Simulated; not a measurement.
Reactions of C₂H₉FSi₂ (`C[SiH2]C[SiH2]F`).

Program: an electronic-structure code. Geometries: PBE0-D4/def2-TZVP. ΔE: electronic, gas phase. CBS: MP2 limit from def2 TZ/QZ plus the TZ coupled-cluster correction, frozen cores. This one scheme is used for every species. Functionals use def2-TZVPP. def2 core potentials past Kr. For Ga, Ge, I outer-core shells are correlated without core-valence functions, which leaves a few kJ/mol of doubt a bond. Scalar relativity is left out up to krypton. One conformer a species, not always the lowest.

| reaction | CCSD(T)/CBS(def2) (kJ/mol) |
| --- | --- |
| `C[SiH2]C[SiH2]F` + `C=N` → `C=N[SiH2]F` + `C[SiH2]C` | -38 |
| `C[SiH2]C[SiH2]F` + `OB(O)O` → `C[SiH2]OB(O)O` + `C[SiH2]F` | -92 |
| `C[SiH2]C[SiH2]F` + `CB[SiH](O)I` → `O[SiH](I)[SiH2]F` + `CBC[SiH2]C` | ? |
| `C[SiH2]C[SiH2]F` + `CN[SiH3]` → `C[SiH2]N(C)[SiH3]` + `C[SiH2]F` | ? |
| `C[SiH2]C[SiH2]F` + `BN` → `BN[SiH2]C` + `C[SiH2]F` | -38 |
| `C[SiH2]C[SiH2]F` + `[NH2][Zn][SH]` → `C[SiH2][Zn][NH2]` + `F[SiH2]CS` | ? |
| `C[SiH2]C[SiH2]F` + `[CH3][AlH][GeH3]` → `C[SiH2][GeH3]` + `[CH3][AlH][CH2][SiH2]F` | 2 |
| `C[SiH2]C[SiH2]F` + `N[SiH2][GaH2]` → `CN[SiH2][GaH2]` + `F[SiH2]C[SiH3]` | 84 |
| `C[SiH2]C[SiH2]F` + `BC(=C)S` → `BC(=C)[SiH2]C` + `F[SiH2]CS` | 31 |
| `C[SiH2]C[SiH2]F` + `F[SiH](F)[NH][GeH3]` → `F[SiH2]N[SiH](F)F` + `C[SiH2][CH2][GeH3]` | -46 |

Problem. Fill in the missing values. (Best estimate.)

Solution. Computed: `C[SiH2]C[SiH2]F` + `CB[SiH](O)I` → `O[SiH](I)[SiH2]F` + `CBC[SiH2]C`: -5.4 kJ/mol; `C[SiH2]C[SiH2]F` + `CN[SiH3]` → `C[SiH2]N(C)[SiH3]` + `C[SiH2]F`: -53.9 kJ/mol; `C[SiH2]C[SiH2]F` + `[NH2][Zn][SH]` → `C[SiH2][Zn][NH2]` + `F[SiH2]CS`: +143.0 kJ/mol.

Largest T1 diagnostic: 0.015, for `[NH2][Zn][SH]`.

Wall times of runs on species here (5 to 16 atoms): PBE0-D4/def2-TZVPP single point (28 runs), 0.65 to 7.5 s each on 2 to 4 threads, plus one NVIDIA H100 GPU for 3 of the runs; PBE0-D4/def2-TZVP vibrational analysis (18 runs), 9 s to 5.9 min each on 2 to 4 threads, plus one NVIDIA H100 GPU for 2 of the runs. They ran on various AMD EPYC, Arm Neoverse and Intel Xeon processors (where recorded). Some hosts and some GPUs were shared with other jobs. The program was a development build.
